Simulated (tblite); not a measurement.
Compound: C8H9NO.
Atom-mapped SMILES: `[CH2:1]=[C:2]1[CH:3]=[CH:4]/[C:5]1=[CH:6]/[NH:7][C:8]([CH3:9])=[O:10]` (hydrogens: H11, H12 on C1; H13 on C3; H14 on C4; H15 on C6; H16 on N7; H17, H18, H19 on C9)

Structure used (GFN2-xTB), in Å, numbered top down from 1:
```xyz
19
C8H9NO angstrom
C     -1.793    1.660    0.807
C     -2.040    0.564    0.111
C     -3.253   -0.084   -0.421
C     -2.544   -1.101   -0.963
C     -1.263   -0.566   -0.490
C      0.009   -0.948   -0.579
N      1.070   -0.248   -0.031
C      2.372   -0.657   -0.128
C      3.338    0.286    0.555
O      2.698   -1.669   -0.704
H     -2.595    2.311    1.114
H     -0.801    1.961    1.101
H     -4.292    0.176   -0.380
H     -2.794   -1.978   -1.528
H      0.304   -1.851   -1.095
H      0.850    0.604    0.462
H      3.089    0.378    1.610
H      4.348   -0.101    0.458
H      3.286    1.271    0.094
```

Method: GFN2-xTB as coded in tblite; computed harmonic values from a numerical Hessian at the method's own geometry, unscaled. This tight-binding method is rough: wavenumbers can miss measured ones by several per cent, in bad cases by 10 to 20. One conformer, not necessarily the lowest.

Harmonic wavenumbers (cm⁻¹): 58.6, 71.2, 84.1, 92.5, 153.8, 201.3, 265.7, 321.4, 353.3, 357.8, 491.2, 538.8, 594.1, 602.0, 664.2, 693.1, 775.6, 805.3, 813.2, 822.3, 865.4, 877.6, 927.2, 954.7, 987.3, 1001.2, 1036.0, 1077.7, 1142.6, 1171.7, 1202.0, 1231.9, 1248.3, 1372.1, 1409.1, 1417.0, 1457.5, 1469.6, 1535.7, 1727.6, 1749.2, 1790.6, 3024.3, 3027.4, 3071.5, 3081.4, 3092.8, 3114.4, 3136.7, 3154.7, 3444.1.

A = 3187, B = 688.1, C = 567.9 MHz; mass 135.068 u (most abundant isotopes); point group Cs, symmetry number 1.

Task: What is the zero-point energy?

Result: ½Σν̃ = 32279 cm⁻¹ = 386.15 kJ/mol.

Task: Entropy at 273.15 K, 1 bar (ideal gas, RRHO, classical rotation)?

Result: Translation 168.22, rotation 124.16, vibration 117.75: S = 410.1 J/(mol K).

Task: And Cp and H(273.15 K) − H(0)?

Result: Cp = 155.62 J/(mol K), of which vibrations give 122.37 (their classical limit is 51 R = 424.0); H(273.15 K) − H(0) = 26.01 kJ/mol without the zero-point energy, 16.92 from vibrations.

Task: What must be added to the electronic energy to get the Gibbs energy at 273.15 K and 1 bar?

Result: ZPE + [H(273.15 K) − H(0)] − T·S = 386.15 + 26.01 − 112.03 = 300.13 kJ/mol.

Task: How do the functions run with temperature in this model?

Result: 
| T (K) | S (J/(mol K)) | Cp (J/(mol K)) | H − H(0) (kJ/mol) | G − H(0) (kJ/mol) | ln q(vib) |
| --- | --- | --- | --- | --- | --- |
| 50 | 250.2 | 59.0 | 2.16 | -10.35 | 0.52 |
| 100 | 298.4 | 81.4 | 5.70 | -24.14 | 1.89 |
| 298.15 | 424.2 | 167.0 | 30.04 | -96.45 | 7.39 |
| 373.15 | 465.3 | 199.7 | 43.81 | -129.82 | 9.43 |
| 500 | 530.5 | 246.4 | 72.23 | -193.04 | 12.85 |
| 750 | 643.4 | 309.3 | 142.34 | -340.20 | 19.35 |
| 1000 | 738.2 | 349.3 | 225.01 | -513.23 | 25.37 |

q(vib) and H(0) count from the zero-point level.

Task: Blend soft modes into free rotors: weight 1/[1 + (100 cm⁻¹/ν̃)⁴] for the oscillator and the rest for a rotor with moment μB/(μ + B), μ = h/(8π²ν), B = 10⁻⁴⁴ kg m². What vibrational entropy results?

Result: 107.79 J/(mol K) in place of 117.75, which changes −T·S at 273.15 K by +2.72 kJ/mol.

Hindered rotation and anharmonicity are outside this model. Other conformers, if any are populated, would add a mixing term that is left out.

Time and hardware: the GFN2-xTB harmonic vibrations run behind this (19 atoms in its input) took 0.72 s of wall time on one thread of Arm Neoverse V1. The host was shared with other jobs, which can slow a run.
